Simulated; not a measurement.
The fermium ion Fm3+, 97 electrons, occupied as [Rn] 5f11. Method: scalar-relativistic Kohn-Sham, r2SCAN, spin-unpolarised, spherical densities, finite nucleus; meta-GGA in the generalised Kohn-Sham scheme; Fermi nuclear charge, rms radius 5.89 fm (estimated from 0.836 A^(1/3) + 0.57 fm); computed with a radial shooting solver on a logarithmic mesh with Libxc functionals.

Radial electron density D(r) = 4 pi r^2 rho(r):

r (bohr)  D(r) (e/bohr)
0.002393          86.53
0.003269          110.8
0.004466          133.1
0.006102          147.0
0.008336          147.3
0.01139           136.1
0.01543           129.0
0.02108           146.1
0.02881           184.6
0.03935           201.1
0.05376           172.7
0.07345           163.6
0.1003            196.1
0.1371            166.2
0.1873            126.5
0.2558            147.8
0.3495            99.31
0.4775            53.38
0.6523            49.91
0.8912            31.78
1.218             17.79
1.663             8.401
2.272             2.142
3.104            0.2266
4.241          0.008039

D(r) has 5 maxima, at r = 0.00716, 0.0375, 0.106, 0.256, 0.565 bohr, and minima at 0.0151, 0.0662, 0.184, 0.530 bohr, inside which lie 1.81, 10.74, 30.27, 63.82 electrons.

Cost: the run behind this needed 0.24 s (wall time) on one thread (processor not recorded).
